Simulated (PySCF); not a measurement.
## Po (polonium, neutral) across methods

[Xe] 4f14 5d10 6s2 6p3 6d1, high-spin 5D determinant (an excited configuration). Computed with PySCF 2.14 in aug-cc-pVTZ-DK3 (9s8p6d3f, 84 functions), with the spin-free X2C one-electron Hamiltonian (Gaussian nucleus).

```json
{"method": "TPSS", "E (hartree)": "-22194.53", "mean ε 6s β (eV)": "-17.925", "mean ε 6p α (eV)": "-8.460", "mean ε 6d α (eV)": "0.100", "Σ⟨r²⟩ (bohr²)": "89.88", "⟨S²⟩": "6.001"}
{"method": "PBE0", "E (hartree)": "-22195.15", "mean ε 6s β (eV)": "-19.059", "mean ε 6p α (eV)": "-9.595", "mean ε 6d α (eV)": "-0.373", "Σ⟨r²⟩ (bohr²)": "89.54", "⟨S²⟩": "6.002"}
{"method": "UHF", "E (hartree)": "-22189.02479", "mean ε 6s β (eV)": "-20.723", "mean ε 6p α (eV)": "-12.542", "mean ε 6d α (eV)": "-1.370", "Σ⟨r²⟩ (bohr²)": "90.01", "⟨S²⟩": "6.006"}
{"method": "LDA", "E (hartree)": "-22182.13", "mean ε 6s β (eV)": "-18.560", "mean ε 6p α (eV)": "-8.509", "mean ε 6d α (eV)": "0.096", "Σ⟨r²⟩ (bohr²)": "89.75", "⟨S²⟩": "6.001"}
{"method": "r2SCAN", "E (hartree)": "-22195.36", "mean ε 6s β (eV)": "-18.103", "mean ε 6p α (eV)": "-8.856", "mean ε 6d α (eV)": "0.094", "Σ⟨r²⟩ (bohr²)": "89.60", "⟨S²⟩": "6.003"}
{"method": "B3LYP", "E (hartree)": "-22195.67", "mean ε 6s β (eV)": "-19.150", "mean ε 6p α (eV)": "-9.192", "mean ε 6d α (eV)": "-0.190", "Σ⟨r²⟩ (bohr²)": "89.98", "⟨S²⟩": "6.001"}
{"method": "PBE", "E (hartree)": "-22195.50", "mean ε 6s β (eV)": "-18.081", "mean ε 6p α (eV)": "-8.388", "mean ε 6d α (eV)": "0.048", "Σ⟨r²⟩ (bohr²)": "89.89", "⟨S²⟩": "6.001"}
```

Spin-orbit coupling is strong in this species (close to jj coupling), so the high-spin LS determinant is a model state, not a physical level. The outer electron is Rydberg-like, and this basis confines it to a smaller radius and binds it less than a complete one would.

The highest occupied level is positive at TPSS, LDA, r2SCAN, PBE: only the finite basis holds that electron, which in a density functional comes from self-interaction.
